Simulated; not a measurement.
Reactions of `C[Se]C(F)(F)F`.

Program: an electronic-structure code. Geometries: PBE0-D4/def2-TZVP. ΔE: electronic, gas phase. CCSD(T)/CBS adds triple-zeta CCSD(T) − MP2 to the extrapolated MP2 energy (def2 sets, frozen cores). This one scheme is used for every species. Functionals use def2-TZVPP. B3LYP here is the variant with VWN-RPA as its local correlation; programs differ in this. Elements past krypton have def2 core potentials. For Cd, Ge, In, Se outer-core shells are correlated without core-valence functions, which leaves a few kJ/mol of doubt a bond. Scalar relativity is left out up to krypton. Each species was taken in one conformer, which may not be the lowest.

```tsv
reaction	CCSD(T)/CBS(def2) (eV)
`C[Se]C(F)(F)F` + `C=C=O` → `FC(F)(F)[SeH]` + `CC=C=O`	0.13
`C[Se]C(F)(F)F` + `C[NH][GeH3]` → `C[N](C)[GeH3]` + `FC(F)(F)[SeH]`	0.36
`C[Se]C(F)(F)F` + `[Cl][InH2]` → `C[Se][InH][Cl]` + `FC(F)F`	-1.78
`C[Se]C(F)(F)F` + `OB(O)S` → `OB(O)SC(F)(F)F` + `C[SeH]`	0.08
`C[Se]C(F)(F)F` + `[OH][AlH2]` → `C[Se][AlH][OH]` + `FC(F)F`	-1.80
`C[Se]C(F)(F)F` + `C[N](C)[Cd][SH]` → `C[S][Cd][N](C)C` + `FC(F)(F)[SeH]`	?
`C[Se]C(F)(F)F` + `CO[SiH2]C` → `C[Se]C` + `C[SiH2]OC(F)(F)F`	-0.90
`C[Se]C(F)(F)F` + `OB(O)F` → `C[Se]B(O)O` + `FC(F)(F)F`	0.69
`C[Se]C(F)(F)F` + H₂Se → `FC(F)(F)[SeH]` + `C[SeH]`	?
`C[Se]C(F)(F)F` + `CCCO` → `CC[Se]C` + `OCC(F)(F)F`	?
```

Question: Fill in the missing values. (An estimate is asked.)

Answer: the program gave: `C[Se]C(F)(F)F` + `C[N](C)[Cd][SH]` → `C[S][Cd][N](C)C` + `FC(F)(F)[SeH]`: +0.37 eV; `C[Se]C(F)(F)F` + H₂Se → `FC(F)(F)[SeH]` + `C[SeH]`: +0.16 eV; `C[Se]C(F)(F)F` + `CCCO` → `CC[Se]C` + `OCC(F)(F)F`: -0.33 eV.

Largest T1 diagnostic: 0.016, for `C=C=O`.

Wall-clock times of runs on species here (3 to 15 atoms): PBE0-D4/def2-TZVPP single point (26 runs), 0.56 to 9.5 s each on 2 to 4 threads, plus one NVIDIA H100 GPU for 4 of the runs; PBE0-D4/def2-TZVP vibrational analysis (21 runs), 4.5 s to 3.4 min each on 2 to 4 threads, plus one NVIDIA H100 GPU for one of the runs. They ran on various AMD EPYC and Arm Neoverse processors (where recorded). Some hosts and some GPUs were shared, and the program was a development build.
